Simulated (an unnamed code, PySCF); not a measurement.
Reaction 2 R1 → P1 + P2, each structure at its B3LYP-D3(BJ)/def2-TZVP stationary point, reached from a drawn start (curvature not checked).
P1: I3Se (SMILES I[Se](I)I), charge 0, multiplicity 2.
R1: I2Se (SMILES I[Se]I), charge 0, multiplicity 1.
P2, ISe (SMILES [Se]I) (charge 0, multiplicity 2):
```xyz
2

Se    -0.0089    -0.0180    -1.2367
I      0.0089     0.0180     1.2367
```

P less R. No zero-point or thermal terms; singlets are restricted closed shells; open shells are unrestricted; no spin–orbit coupling.

Frozen-core correlation throughout. In cc and def2 sets filled d and f shells under p-block atoms count as core.

The values were computed with the unnamed code; PySCF for M06-2X and the D3/D4 terms. All values are computed, each at the level named. Elements past Kr take the def2 small-core potentials, without spin–orbit coupling.

```
level                 reaction energy (kcal/mol)
--------------------  --------------------------
HF/def2-QZVPP                              26.16
revPBE-D4/def2-TZVPP                       21.25
r2SCAN-D4/def2-TZVPP                       22.71
B3LYP-D4/def2-TZVPP                        24.72
PBE0/def2-TZVPP                            28.11
PBE0-D4/def2-TZVPP                         27.81
M06-2X/def2-TZVPP                          32.02
CCSD/def2-TZVPP                            34.18
CCSD(T)/def2-TZVPP                           [?]
```

Complete the blanks.


- CCSD(T)/def2-TZVPP, reaction energy (kcal/mol): 32.90

Doubts at one or more of the structures used: a spin-contaminated determinant (HF/def2-QZVPP, CCSD/def2-TZVPP, CCSD(T)/def2-TZVPP).
